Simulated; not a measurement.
Program: an electronic-structure code.

Input:

```yaml
crystal:
  periodic: [false, false, false]
  atoms:
    - { symbol: F, position_ang: [0.471865, -0.113112, 1.925585] }
    - { symbol: Si, position_ang: [0.976329, -0.016304, 0.381611] }
    - { symbol: Br, position_ang: [2.392127, -1.708333, 0.024664] }
    - { symbol: C, position_ang: [-0.527718, -0.190977, -0.718339] }
    - { symbol: S, position_ang: [-1.750974, 1.140261, -0.364712] }
    - { symbol: H, position_ang: [1.691559, 1.265728, 0.208624] }
    - { symbol: H, position_ang: [-0.985323, -1.189638, -0.639484] }
    - { symbol: H, position_ang: [-0.230357, -0.052253, -1.770129] }
    - { symbol: H, position_ang: [-1.949108, 0.818428, 0.93498] }
magnetization:
  spin_polarized: true
  initial_magnetization: 1
basis:
  gaussian: { orbitals: def2-SVP }
hamiltonian:
  xc: b3lyp
neb:
  order_check: false
  images: 7
  f_tol: 0.05
  max_iterations: 8
  final_atoms:
    - { symbol: F, position_ang: [1.33910578, -0.34637335, 2.16473251] }
    - { symbol: Si, position_ang: [1.25017159, -0.06216455, 0.55796064] }
    - { symbol: Br, position_ang: [2.84438069, -1.39341939, -0.30047202] }
    - { symbol: C, position_ang: [-0.35081877, -0.43154702, -0.18406777] }
    - { symbol: S, position_ang: [-1.35899002, 0.85874861, -0.53143663] }
    - { symbol: H, position_ang: [1.62536829, 1.36128474, 0.37123777] }
    - { symbol: H, position_ang: [-1.92124312, 0.70228829, -1.78617965] }
    - { symbol: H, position_ang: [-0.71984182, -1.44712969, -0.34869667] }
    - { symbol: H, position_ang: [-2.61973262, 0.71211235, 0.0397218] }
  initial_path:
    images:
      - { positions_ang: [[0.471865, -0.113112, 1.925585], [0.976329, -0.016304, 0.381611], [2.392127, -1.708333, 0.024664], [-0.527718, -0.190977, -0.718339], [-1.750974, 1.140261, -0.364712], [1.691559, 1.265728, 0.208624], [-0.985323, -1.189638, -0.639484], [-0.230357, -0.052253, -1.770129], [-1.949108, 0.818428, 0.93498]] }
      - { positions_ang: [[0.5288949, -0.09010213, 1.95416556], [0.99918615, -0.01377271, 0.40521225], [2.43352998, -1.67989174, 0.06190301], [-0.4822404, -0.23912366, -0.6765402], [-1.73938529, 1.06957848, -0.35887123], [1.68751046, 1.27971066, 0.18491315], [-1.19076874, -1.00947698, -0.81312075], [-0.20463281, -0.14496028, -1.73177085], [-1.94369426, 0.78183837, 0.95690905]] }
      - { positions_ang: [[0.5859248, -0.06709226, 1.98274612], [1.02204331, -0.01124142, 0.4288135], [2.47493296, -1.65145048, 0.09914202], [-0.4367628, -0.28727033, -0.63474139], [-1.72779657, 0.99889595, -0.35303045], [1.68346193, 1.29369332, 0.1612023], [-1.39621448, -0.82931597, -0.9867575], [-0.17890861, -0.23766755, -1.69341271], [-1.93828053, 0.74524873, 0.97883811]] }
      - { positions_ang: [[0.6429547, -0.04408239, 2.01132667], [1.04490046, -0.00871012, 0.45241476], [2.51633594, -1.62300921, 0.13638102], [-0.39128521, -0.33541699, -0.59294259], [-1.71620786, 0.92821343, -0.34718968], [1.67941339, 1.30767597, 0.13749146], [-1.60166022, -0.64915495, -1.16039425], [-0.15318442, -0.33037483, -1.65505456], [-1.93286679, 0.7086591, 1.00076716]] }
      - { positions_ang: [[0.6999846, -0.02107252, 2.03990723], [1.06775761, -0.00617883, 0.47601601], [2.55773892, -1.59456795, 0.17362003], [-0.34580761, -0.38356366, -0.55114378], [-1.70461915, 0.8575309, -0.3413489], [1.67536486, 1.32165863, 0.11378061], [-1.80710595, -0.46899393, -1.334031], [-0.12746022, -0.4230821, -1.61669641], [-1.92745305, 0.67206946, 1.02269622]] }
      - { positions_ang: [[0.85976489, -0.10239773, 2.07111355], [1.11336111, -0.02017526, 0.49650217], [2.62939936, -1.54428081, 0.05509702], [-0.3470604, -0.3955595, -0.45937478], [-1.61821187, 0.85783533, -0.38887083], [1.66286571, 1.33156516, 0.1781449], [-1.83564025, -0.17617338, -1.44706816], [-0.27555562, -0.679094, -1.29969648], [-2.10052294, 0.68208019, 0.77695261]] }
      - { positions_ang: [[1.01954519, -0.18372294, 2.10231987], [1.1589646, -0.03417169, 0.51698833], [2.70105981, -1.49399367, -0.06342599], [-0.34831319, -0.40755534, -0.36760577], [-1.53180459, 0.85813976, -0.43639277], [1.65036657, 1.34147169, 0.24250919], [-1.86417454, 0.11664718, -1.56010533], [-0.42365102, -0.9351059, -0.98269654], [-2.27359283, 0.69209091, 0.53120901]] }
      - { positions_ang: [[1.17932548, -0.26504814, 2.13352619], [1.2045681, -0.04816812, 0.53747448], [2.77272025, -1.44370653, -0.18194901], [-0.34956598, -0.41955118, -0.27583677], [-1.4453973, 0.85844419, -0.4839147], [1.63786743, 1.35137821, 0.30687348], [-1.89270883, 0.40946774, -1.67314249], [-0.57174642, -1.19111779, -0.6656966], [-2.44666273, 0.70210163, 0.28546541]] }
      - { positions_ang: [[1.33910578, -0.34637335, 2.16473251], [1.25017159, -0.06216455, 0.55796064], [2.84438069, -1.39341939, -0.30047202], [-0.35081877, -0.43154702, -0.18406777], [-1.35899002, 0.85874861, -0.53143663], [1.62536829, 1.36128474, 0.37123777], [-1.92124312, 0.70228829, -1.78617965], [-0.71984182, -1.44712969, -0.34869667], [-2.61973262, 0.71211235, 0.0397218]] }
```

Run as:

```bash
$ dft run input.yaml --threads 2 --pin off --max-ram 3072MiB --backend cpu --events-out ev --progress --plain --runs-dir out
```

Task: What happens when this is run?

Result: The program refused the input.

```
Error: a molecule whose nuclei and cores have a total charge of 84 cannot have a net charge of 0 together with 1 unpaired electrons
```

Time and hardware: the B3LYP/def2-SVP path search behind this (9 atoms in its input) lasted 0.03 s of wall time on 2 threads of Intel Xeon Platinum 8375C (Ice Lake), with a peak memory of 0.051 GiB. The host was shared, and the program was a development build.
